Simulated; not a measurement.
Ideal-gas functions of CH5BFIn, SMILES `[BH2][InH][CH2]F` at 400 K and 1 bar, from a frequency run at PBE0-D4/def2-TZVP.

Molar mass 161.68 g/mol, point group Cs (symmetry number 1), electronic degeneracy 1, moments of inertia 36.34, 260.109, 289.14 u Å². Harmonic wavenumbers (cm⁻¹, unscaled): 45, 79, 207, 219, 336, 408, 461, 515, 548, 644, 836, 1043, 1141, 1250, 1250, 1458, 1792, 2570, 2657, 3030, 3085.

Use S(trans) = R[1.5 ln M + 2.5 ln T − 1.1517]; rotational temperatures θ = 24.2544 K / I; S(rot) = R[ln(√π/σ · √(T³/θAθBθC)) + 1.5]; for each mode x = 1.438777 ν̃/T, S = R[x/(eˣ − 1) − ln(1 − e⁻ˣ)] and H = RT x/(eˣ − 1); 1 cm⁻¹ = 0.0119627 kJ/mol; R = 8.31446 J/(mol·K).

Problem. By hand: the entropy, in J/(mol·K).

Solution. Translation 178.4. Rotation: θ = 0.6674, 0.0932, 0.0839 K, giving 113.8. Vibration, mode by mode: 23.46, 18.80, 10.96, 10.51, 7.23, 5.83, 5.00, 4.28, 3.90, 2.97, 1.72, 0.95, 0.71, 0.51, 0.51, 0.28, 0.10, 0.01, 0.01, 0.00, 0.00, in all 97.8. Electronic 0.0. Sum 390.0 J/(mol·K).

Problem. By hand: H − E and G − E in kJ/mol, counted from the electronic energy.

Solution. Zero-point energy ½ × 23574 × 0.0119627 = 141.0; thermal vibration 19.4; translation, rotation and pV give 4 RT = 13.3. H − E = 173.7 kJ/mol, and G − E = 173.7 − 400 × 390.0/1000 = 17.7 kJ/mol.

Vibration gives 25 % of the entropy, 42.3 J/(mol·K) of it from the modes under 150 cm⁻¹: soft modes count most, and the harmonic formula is weakest for them. The sum counts one conformer and one mirror image; others add a mixing term.

Wall-clock times of runs on this molecule (9 atoms): PBE0-D4/def2-TZVP relaxation, 20 s; PBE0-D4/def2-TZVP vibrational analysis, 85 s. They ran on 4 threads (processor not recorded). The program was a development build.
